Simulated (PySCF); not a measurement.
# Where the electron goes

Compound: C₆H₁₁N.
Structure used (GFN2-xTB), in Å, numbered top down from 1:
```xyz
18
C6H11N angstrom
N      2.3480   -0.2822   -0.6536
C      1.1283    0.2707   -0.1175
C      0.5838   -0.3082    1.2187
C     -0.6995   -0.7458    0.5024
C     -1.8020    0.3231    0.4517
C     -1.2732    0.8107   -0.9093
C     -0.1425   -0.2225   -0.8372
H      2.3061   -1.2961   -0.6502
H      3.1471    0.0008   -0.0968
H      1.2347    1.3589   -0.1137
H      1.1788   -1.1449    1.5857
H      0.4472    0.4079    2.0274
H     -1.0227   -1.7729    0.6555
H     -2.8099   -0.0850    0.4115
H     -1.7530    1.0552    1.2557
H     -1.9661    0.6370   -1.7300
H     -0.9429    1.8473   -0.9430
H      0.0290   -0.8477   -1.7090
```

Computed, not measured: TDDFT wB97X-D/def2-SVPD, vertical, gas phase, core orbitals frozen in the response (PySCF 2.14.0, density-fitted response routines).

Frontier orbitals with the atoms that hold most of them (Löwdin shares over 4%, at most four atoms; ? is withheld):

| orbital | ε (eV) | atoms |
| --- | --- | --- |
| HOMO-3 | -10.38 | C4 17%, C7 15%, C5 13%, C6 10% |
| HOMO-2 | -9.91 | C7 16%, C4 15%, C2 13%, C5 12% |
| HOMO-1 | -9.76 | C4 24%, C7 22%, C6 12%, C5 10% |
| HOMO | -8.53 | ? |
| LUMO | 2.53 | ? |
| LUMO+1 | 2.76 | H9 12%, H14 9%, C2 9%, C5 8% |
| LUMO+2 | 2.95 | C6 18%, H17 15%, H10 11%, H16 7% |

Task: Give the leading atoms of the HOMO.

Result: N1 (bonded to C and 2 H) 52%; C3 (bonded to 2 C and 2 H) 13%; C2 (bonded to 2 C, N and H) 12%; H8 (bonded to N) 5%. By element: nitrogen 52%, carbon 25% or more, hydrogen 5% or more.

Task: Give the leading atoms of the LUMO.

Result: C3 (bonded to 2 C and 2 H) 13%; H11 (bonded to C) 10%; C4 (bonded to 3 C and H) 10%; H13 (bonded to C) 8%. By element: carbon 22% or more, hydrogen 18% or more.

Task: The HOMO–LUMO gap is 11.07 eV. Where does the response calculation put the lowest singlet, and from which orbitals?

Result: S1 is at 6.51 eV (f = 0.032), 4.56 eV below the gap, made of HOMO→LUMO (49%), HOMO→LUMO+1 (37%). 

Next come S2 at 7.27 eV (f 0.0031), HOMO→LUMO+2 (35%), HOMO→LUMO+1 (24%), HOMO→LUMO (14%); S3 at 7.70 eV (f 0.011), HOMO→LUMO (23%), HOMO→LUMO+4 (21%), HOMO→LUMO+2 (19%); S4 at 7.84 eV (f 0.0076), HOMO→LUMO+3 (55%), HOMO→LUMO+2 (22%); S5 at 8.13 eV (f 0.0029), HOMO→LUMO+4 (29%), HOMO-1→LUMO (27%), HOMO-1→LUMO+1 (16%).

One conformer stands for the species.

The TDDFT wB97X-D/def2-SVPD run behind this (18 atoms in its input) took 45 s on one thread of Arm Neoverse V1, with a peak memory of 0.94 GiB. The host was shared with other jobs, which can slow a run.
